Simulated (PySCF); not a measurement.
Order these species by their calculated properties.

All species are isolated and taken at one optimised geometry, non-relativistic unless stated; the electronic structure was computed with PySCF and density fitting.

Dipoles, sizes and rotational constants follow the conformer. The torsions of the flexible species, by atom-mapped SMILES:
- `[CH3:1][CH2:2][O:3][C@@H:4]([CH3:5])[S@+:6]([CH3:7])[CH2:8][F:9]`: C1–C2–O3–C4 -80°, C2–O3–C4–C5 156°, O3–C4–S6–C7 -78°, C4–S6–C8–F9 55°
- `[CH3:1][O:2][c:3]1[cH:4][p:5][c:6]([CH3:7])[c:8]([CH3:9])[cH:10]1`: C1–O2–C3–C4 0°
- `[CH:1]#[C:2][C:3]1([SiH2:4][O:5][SiH2:6][OH:7])[CH2:8][CH2:9]1`: C2–C3–Si4–O5 -46°, C3–Si4–O5–Si6 20°, Si4–O5–Si6–O7 -10°, H–O7–Si6–O5 23°
- `[CH2:1]=[CH:2][C:3]1([C:4]#[C:5][C:6](=[O:7])[O-:8])[CH2:9][CH2:10]1`: C1–C2–C3–C4 -179°
- `[CH3:1][O:2][c:3]1[cH:4][c:5]([Cl:6])[cH:7][c:8]([F:9])[p:10]1`: C1–O2–C3–C4 180°
- `[CH3:1][C:2]#[C:3][P@:4]1(=[O:5])[C:6]([CH3:7])=[C:8]1[CH2:9][CH3:10]`: C6–C8–C9–C10 -1°
- `[CH3:1][O:2][C:3](=[O:4])[c:5]1[p:6][cH:7][cH:8][n:9]1[CH3:10]`: C1–O2–C3–O4 0°, O2–C3–C5–P6 0°
- `[CH2:1]=[CH:2][c:3]1[cH:4][c:5]([CH3:6])[pH:7][c:8]1[O:9][CH3:10]`: C1–C2–C3–C4 0°, P7–C8–O9–C10 13°
- `[CH3:1][NH:2][P:3]([CH2:4][C:5]([F:6])([F:7])[F:8])[C:9]([CH3:10])=[O:11]`: C1–N2–P3–C4 -162°, N2–P3–C4–C5 178°, P3–C4–C5–F6 -173°, N2–P3–C9–C10 -148°
- `[CH3:1][C:2](=[O:3])[c:4]1[cH:5][n:6]([CH3:7])[n:8][c:9]1[Cl:10]`: C1–C2–C4–C5 180°

The conformers of `CCC1=C(F)C[P@H](=S)C1` aren't listed.

(1) Rank by HOMO–LUMO gap, lowest first (PBE0/pcSseg-1 at GFN2-xTB geometries).
A. `Cc1c(C)cc(OC)cp1`
B. `CCC1C[P@H](CC=1F)=S`
C. `CCO[C@@H](C)[S@+](C)CF`
D. `C#CC1([SiH2]O[SiH2]O)CC1`

(2) Rank by smallest rotational constant, lowest first (GFN2-xTB).
A. `COC1=CC(Cl)=CC(F)=P1`
B. `COc1cpc(C)c(C)c1`
C. `C#CC1([SiH2]O[SiH2]O)CC1`
D. `C=CC1(C#CC(=O)[O-])CC1`
E. `p1(cc(cc1)C)C`

(3) Rank by HOMO energy, lowest first (PBE0/pcSseg-1 at GFN2-xTB geometries).
A. `CC#C[P@]1(=O)C(C)=C1CC`
B. `C=Cc1cc(C)[pH]c1OC`
C. `COc1cpc(C)c(C)c1`
D. `COC(=O)c1pccn1C`

(4) Rank by dipole moment, lowest first (PBE0/pcSseg-1 at GFN2-xTB geometries).
A. `CC#C[P@]1(=O)C(C)=C1CC`
B. `CNP(CC(F)(F)F)C(C)=O`
C. `COc1cpc(C)c(C)c1`
D. `COc1cc(Cl)cc(F)p1`
E. `CC(=O)C1=CN(C)N=C1Cl`
F. `c1([pH]c(C)cc1C=C)OC`
G. `C#CC1([SiH2]O[SiH2]O)CC1`

Results:

(1) A (5.14 eV), B (6.68 eV), C (7.36 eV), D (7.88 eV).

(2) A (0.474 GHz), D (0.526 GHz), B (0.589 GHz), C (0.669 GHz), E (1.395 GHz).

(3) A (-6.79 eV), D (-6.67 eV), C (-6.36 eV), B (-5.56 eV).

(4) C (1.12 D), F (1.85 D), D (2.04 D), B (2.39 D), G (2.56 D), E (2.99 D), A (5.08 D).

Cost: 12 timed runs behind this (PBE0/pcSseg-1 NMR shielding; inputs of 15 to 23 atoms) took 24 s to 2.6 min of wall time each (median 84 s), on one thread of various Arm Neoverse and Intel Xeon processors (where recorded). Some hosts were shared with other jobs.
